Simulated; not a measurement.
PBE-D3(BJ) against CCSD(T) for [H3OSi]+, multiplicity 1. Each level is taken at its own relaxed geometries (where no basis is named, def2-TZVP; correlated levels with the program's default frozen cores; DFT functionals carry a dispersion term only where D3 is named).

The structure compared is the lowest at CCSD(T) among those that both levels reach and that pass the checks made (modes over 15 cm⁻¹, clear bonding, no singlet with degenerate open orbitals and, where defined, T1 under 0.022 for singlets or 0.03 for open shells and <S²> within 0.1 of the pure value). Its geometry at CCSD(T):

```xyz
5

O      0.9926    -0.4751    -0.0388
Si    -0.4970     0.0243     0.0078
H      1.8086     0.0482    -0.0209
H     -0.8183     1.4514     0.0896
H     -1.4859    -1.0488    -0.0378
```
Charge +1, spin multiplicity 1.

```json
[
 {"quantity": "mean O–H bond (Å)", "HF/STO-3G": "0.983", "LDA/6-31G*": "0.985", "PBE-D3(BJ)": "[?]", "MP2": "0.971", "CCSD(T)": "0.970"},
 {"quantity": "mean O–Si bond (Å)", "HF/STO-3G": "1.584", "LDA/6-31G*": "1.585", "PBE-D3(BJ)": "[?]", "MP2": "1.572", "CCSD(T)": "1.572"},
 {"quantity": "mean Si–H bond (Å)", "HF/STO-3G": "1.432", "LDA/6-31G*": "1.488", "PBE-D3(BJ)": "[?]", "MP2": "1.458", "CCSD(T)": "1.463"},
 {"quantity": "highest mode (cm⁻¹)", "HF/STO-3G": "4302", "LDA/6-31G*": "3633", "PBE-D3(BJ)": "[?]", "MP2": "3779", "CCSD(T)": "3790"},
 {"quantity": "harmonic zero-point energy (kcal/mol)", "HF/STO-3G": "22.20", "LDA/6-31G*": "18.22", "PBE-D3(BJ)": "[?]", "MP2": "19.10", "CCSD(T)": "18.93"}
]
```

Estimate the withheld PBE-D3(BJ) values from the levels shown.


- mean O–H bond (Å), PBE-D3(BJ): 0.978
- mean O–Si bond (Å), PBE-D3(BJ): 1.585
- mean Si–H bond (Å), PBE-D3(BJ): 1.480
- highest mode (cm⁻¹), PBE-D3(BJ): 3672
- harmonic zero-point energy (kcal/mol), PBE-D3(BJ): 18.20

PBE-D3(BJ) − CCSD(T): mean O–H bond (Å) +0.008; mean O–Si bond (Å) +0.014; mean Si–H bond (Å) +0.017; highest mode (cm⁻¹) -117; harmonic zero-point energy (kcal/mol) -0.73.

The ab initio and DFT runs are restricted. CCSD(T) started from a stationary point reached with frozen-core MP2/def2-TZVP. Only some starts were tried; other isomers or loose complexes may lie lower. Modes are matched by rank, not by symmetry. 

CCSD(T) is a level with limits of its own, so these are differences from it and not errors. Differences are taken before rounding.
Bonds are judged by distance (1.2 times the sum of covalent radii, 1.32 for bridging hydrogen, 1.5 where pieces are held stiffly; atoms across a flat four-ring of two O, N, S or halogen bridges, and doubly bridged s-block atoms, are not joined).
